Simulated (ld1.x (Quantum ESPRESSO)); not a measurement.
# Building the TM potential for thorium (Th) (LDA (PZ), fully relativistic).

Th, norm-conserving Troullier–Martins (Kleinman–Bylander form), made with ld1.x (Quantum ESPRESSO) 7.5 (LDA (PZ), fully relativistic). Core [Xe] 4f14 5d10, reference 5f0 6s2 6p6 6d2 7s2 7p0. Waves: 6s (bound): rc 2.35 bohr; 6p (bound): rc 2.65 bohr; 6d (bound): rc 2.65 bohr; 5f (bound, empty): rc 1.30 bohr. Local part: the f channel. Core correction: none.

Open shells are filled in proportion to 2j + 1 (rel_dist='average').

Occupied shells without a wave of their own: 7s. They enter only through the test configuration that unscreens the potential.

All-electron outer shells of the reference configuration (LDA (PZ), scalar-relativistic, ld1.x):

```
shell  level (eV)  outermost node (bohr)  outermost maximum (bohr)
   5p     -190.54                   0.42                      0.73
   5d      -90.96                   0.44                      0.84
   6s      -46.16                   0.81                      1.40
   6p      -23.48                   0.92                      1.67
   7s       -4.57                   1.82                      3.49
   5f       -3.99                   0.46                      1.15
   6d       -3.21                   1.13                      2.43
   7p       -1.34                   2.27                      4.89
```

Q: Does the generator finish with these settings?

A: No. ld1.x (Quantum ESPRESSO) 7.5 stopped with "run_pseudo: Errors in PS-KS equation": the pseudo-atom solver did not find the valence states with the expected number of nodes, which is the usual sign of a ghost state. Before that it printed "Warning: n=2, l=0 expected 1 nodes, found 2".

The calculation behind this lasted 1.7 s of wall time on one thread (processor not recorded).
